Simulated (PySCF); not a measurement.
C₃H₉O₄Si, charge -1, singlet, at a GFN2-xTB geometry (a state made from the parent by changing its charge) (in this run its highest filled SCF level lies above zero, so its values depend strongly on the basis, on diffuse functions most of all). Base run: DF-PBE/cc-pVDZ (PySCF).

Here is a job for PySCF.
```python
from pyscf import gto, scf, dft

mol = gto.M(
    atom='''
C    -0.28071699    2.27170060    0.27449872
O    -0.09760462    1.29720754   -0.68989778
Si    0.05791588   -0.33604541   -0.25867133
O     0.25046970   -1.21306027   -1.50309401
O    -1.24524834   -0.63426799    0.75526877
C    -2.44777024   -0.79704826    0.10866932
O     1.23254140   -0.35197576    0.93919993
C     2.52287744   -0.23933130    0.47770883
H    -0.36587870    3.24610308   -0.22545273
H    -1.19256683    2.09516575    0.86064947
H     0.56230897    2.30876910    0.97763746
H    -2.76528905    0.13096642   -0.38754502
H    -2.37671790   -1.56670478   -0.66713248
H    -3.21346606   -1.08705624    0.83898582
H     3.21836406   -0.36828278    1.31641569
H     2.70036910    0.74363719    0.01873827
H     2.73444798   -0.99311638   -0.28797457
''',
    basis='cc-pvdz',
    charge=-1,
    verbose=4,
)

mf = dft.RKS(mol)
mf.xc = 'pbe'
mf = mf.density_fit(auxbasis='def2-universal-jkfit')
mf.kernel()
mf.analyze()
```

Each row names what was changed in the base input (with any setting that the change needs).

```tsv
change	ΔE vs base (eV)	outcome
base	0.00	converged
charge = -1; multiplicity = 3	-	not converged
charge = 0; multiplicity = 2; reference = restricted open-shell	-	cut at the time limit
charge = -1; multiplicity = 3; reference = restricted open-shell	-	cut at the time limit
reference = unrestricted	0.00	converged
charge = 0; multiplicity = 2	-	cut at the time limit
```

Open shells are given as the SCF converged; they aren't shown to be the lowest states, and a large step between rows can be another state.

All states are at the same geometry, so the differences are vertical. Another spin state of an ion may lie lower. Anions depend strongly on diffuse functions, and one that lies above the neutral species isn't bound at this level. A row whose <S^2> is well above S(S+1) is a mixture of spin states.
